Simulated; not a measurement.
`[CH3][Y]([F])[Cl]` + HCl → `[F][Y]([Cl])[Cl]` + CH₄ at 700 K and 1 bar (ligand exchange at a Y–C bond).

Program: an electronic-structure code. Geometries: PBE0-D4/def2-TZVP. ΔE: electronic, gas phase. CBS: MP2 limit from def2 TZ/QZ plus the TZ coupled-cluster correction, frozen cores. This one scheme is used for every species. Elements past krypton have def2 core potentials. For Y outer-core shells are correlated without core-valence functions, which leaves a few kJ/mol of doubt a bond.

```tsv
species	CCSD(T)/CBS energy (Eh)	H − E (kJ/mol)	S (J/(mol·K))
`[CH3][Y]([F])[Cl]`	-637.84701	160.0	487.9
HCl	-460.38127	38.4	211.8
`[F][Y]([Cl])[Cl]`	-1057.86408	59.5	417.0
CH₄	-40.46206	145.9	224.0
```

H − E and S are ideal-gas, rigid-rotor, harmonic terms from PBE0-D4/def2-TZVP, for one conformer and one mirror image of each species. 1 Eh = 2625.50 kJ/mol, R = 8.31446 J/(mol·K).

Task: By hand: ΔE, ΔH, ΔS and ΔG.

Result: ΔE = (-1057.86408) + (-40.46206) − (-637.84701) − (-460.38127) = -0.09786 Eh = -256.9 kJ/mol. Δ(H − E) = 59.5 + 145.9 − 160.0 − 38.4 = 7.0, so ΔH = -249.9 kJ/mol. ΔS = 417.0 + 224.0 − 487.9 − 211.8 = -58.7 J/(mol·K). ΔG = -249.9 − 700 × (-58.7)/1000 = -208.8 kJ/mol.

Task: By hand: the equilibrium constant, and the temperature at which ΔG would vanish if ΔH and ΔS stayed fixed.

Result: log₁₀ K = −ΔG/(RT ln 10) = 15.6. ΔG = 0 at ΔH/ΔS = 4257 K, far beyond where these terms or the molecules hold.

ΔH outweighs TΔS. A doubt of 5 kJ/mol in ΔE shifts log₁₀ K by 0.4 here. Other conformers and mirror images would add mixing entropy, several J/(mol·K) or more a flexible species. Modes under 60 cm⁻¹, often nearly free rotors, make the harmonic entropy too high. These are equilibria of isolated gas molecules and say nothing of rates. Largest T1 diagnostic: 0.013 (customary marks: 0.02 for closed shells, 0.045 for open ones).

Wall-clock times of runs on species here (2 to 7 atoms): PBE0-D4/def2-TZVP relaxation (4 runs), 0.65 to 49 s each; PBE0-D4/def2-TZVP vibrational analysis (4 runs), 1.5 to 95 s each. They ran on 2 to 4 threads of AMD EPYC 7R13 or Arm Neoverse V2 (where recorded). Some hosts were shared, so the times are rough. The program was a development build.
